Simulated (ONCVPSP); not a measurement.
## Plane-wave convergence, ONCV potential for La

```
Element                 : lanthanum (La)
Generator               : ONCVPSP 4.0.1
Type                    : optimised norm-conserving Vanderbilt (ONCV)
Functional              : LDA (Perdew-Zunger)
Relativity              : scalar-relativistic
Frozen core             : [Kr] 4d10
Valence charge          : 11
Reference configuration : 5s2 5p6 5d1 6s1 6p1
Partial waves           : 5s+6s: rc 3.00 bohr, ncon 4, nbas 7, qcut 4.1 1/bohr, 2 projectors; 5p+6p: rc 2.85 bohr, ncon 3, nbas 6, qcut 3.9 1/bohr, 3 projectors, debl 1.4 Ha; 5d: rc 2.85 bohr, ncon 4, nbas 8, qcut 4.7 1/bohr, local; f scattering state at 0.35 Ha: rc 3.10 bohr, ncon 4, nbas 8, qcut 4.1 1/bohr, 2 projectors, debl 1.4 Ha
Local potential         : the d channel
Core correction         : Teter function, fcfact 2.5, rcfact 1.6
```

In the f channel the program set the typed energies aside and used -0.209, 1.191 Ha.

Task: For each optimised wave give the share of its norm inside rc, the residual kinetic energy above qcut (Ha) and the cutoffs (Ha) for errors of 10, 1, 0.1 and 0.01 mHa per electron.

Result:

| wave | norm inside rc | residual KE | 10 mHa | 1 mHa | 0.1 mHa | 0.01 mHa |
| --- | --- | --- | --- | --- | --- | --- |
| 5s | 0.989 | 6.6e-07 | 2.0 | 3.0 | 5.9 | 7.0 |
| 6s | 0.174 | 8.1e-06 | 1.8 | 4.7 | 6.7 | 8.7 |
| 5p | 0.939 | 1.3e-06 | 3.8 | 5.0 | 6.1 | 7.0 |
| 6p | 0.047 | 1.3e-06 | 2.6 | 4.0 | 5.1 | 6.1 |
| p projector 3 | 0.160 | 8.6e-05 | 4.0 | 5.2 | 7.3 | 16.6 |
| 5d | 0.563 | 6.5e-08 | 4.3 | 6.1 | 7.6 | 8.8 |
| f projector 1 | 0.981 | 1.3e-02 | 9.5 | 25.9 | 31.8 | 48.8 |
| f projector 2 | 0.409 | 2.0e-01 | 32.1 | 37.5 | 47.8 | 70.2 |

The occupied waves need 6.1 Ha and 7.6 Ha for 1 and 0.1 mHa. The cutoffs count occupied waves only; projector 2 of the f channel, the hardest unoccupied one, needs 37 Ha at the loose tolerance.

Time and hardware: the ONCVPSP run behind this needed 5.6 s (wall time) on one thread (processor not recorded).
